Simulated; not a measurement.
Results at the PBE0-D4/def2-TZVP geometry: LUMO energy (ωB97M-V/def2-TZVPP) 1.80 eV; LUMO energy (PBE0/def2-TZVPP) -0.26 eV; HOMO–LUMO gap (PBE0/def2-TZVPP) 6.33 eV.

Task: Which molecule gave them?
A. `C1=NCNCS1`
B. `CC[BH][GeH3]`
C. `N[SiH2][SeH]`
D. `B1CN1`

Result: A. The others give `N[SiH2][SeH]`: 1.80, 0.19, 7.07; `B1CN1`: 2.04, 0.23, 7.94; `CC[BH][GeH3]`: 0.15, -1.78, 6.00.

Wall times of runs on species here: PBE0-D4/def2-TZVP vibrational analysis (3 runs), 29 s to 4 min each. They ran on 2 to 4 threads of Arm Neoverse V1 or Intel Xeon Platinum 8581C (where recorded). Some shared hosts; development build.
